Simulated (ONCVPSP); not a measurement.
# Plane-wave convergence, ONCV potential for beryllium (Be)

* Element: beryllium (Be)
* Generator: ONCVPSP 4.0.1
* Type: optimised norm-conserving Vanderbilt (ONCV)
* Functional: PBE
* Relativity: scalar-relativistic
* Frozen core: [He]
* Valence charge: 2
* Reference configuration: 2s1.5 2p0.5
* Partial waves: 2s: rc 2.25 bohr, ncon 4, nbas 8, qcut 2.4 1/bohr, 2 projectors, debl 1.6 Ha; 2p: rc 4.00 bohr, ncon 4, nbas 7, qcut 2.7 1/bohr, 2 projectors, debl 0.7 Ha; d scattering state at 0.25 Ha: rc 3.70 bohr, ncon 4, nbas 8, qcut 2.4 1/bohr, 2 projectors, debl 1.4 Ha
* Local potential: polynomial inside 1.55 bohr (lpopt 5, dvloc0 3 Ha)
* Core correction: Teter function, fcfact 4.5, rcfact 1.8

Problem. For each optimised wave give the share of its norm inside rc, the residual kinetic energy above qcut (Ha) and the cutoffs (Ha) for errors of 10, 1, 0.1 and 0.01 mHa per electron.

Solution.

```json
{"wave": "2s", "norm inside rc": "0.446", "residual KE": "2.3e-03", "10 mHa": "0.8", "1 mHa": "4.5", "0.1 mHa": "29.5", "0.01 mHa": "35.6"}
{"wave": "s projector 2", "norm inside rc": "0.149", "residual KE": "3.3e-02", "10 mHa": "4.1", "1 mHa": "11.5", "0.1 mHa": "37.6", "0.01 mHa": "45.2"}
{"wave": "2p", "norm inside rc": "0.750", "residual KE": "4.6e-05", "10 mHa": "1.8", "1 mHa": "2.6", "0.1 mHa": "3.7", "0.01 mHa": "7.5"}
{"wave": "p projector 2", "norm inside rc": "0.391", "residual KE": "2.8e-03", "10 mHa": "3.1", "1 mHa": "4.5", "0.1 mHa": "11.1", "0.01 mHa": "13.7"}
{"wave": "d projector 1", "norm inside rc": "0.208", "residual KE": "6.4e-05", "10 mHa": "1.0", "1 mHa": "1.8", "0.1 mHa": "2.7", "0.01 mHa": "8.7"}
{"wave": "d projector 2", "norm inside rc": "0.261", "residual KE": "3.3e-02", "10 mHa": "3.4", "1 mHa": "8.8", "0.1 mHa": "20.5", "0.01 mHa": "23.4"}
```

The occupied waves need 4.5 Ha and 30 Ha for 1 and 0.1 mHa. The cutoffs count occupied waves only; projector 2 of the s channel, the hardest unoccupied one, needs 12 Ha at the loose tolerance.

Time and hardware: the ONCVPSP run behind this took 2.8 s (wall time) on one thread (processor not recorded).
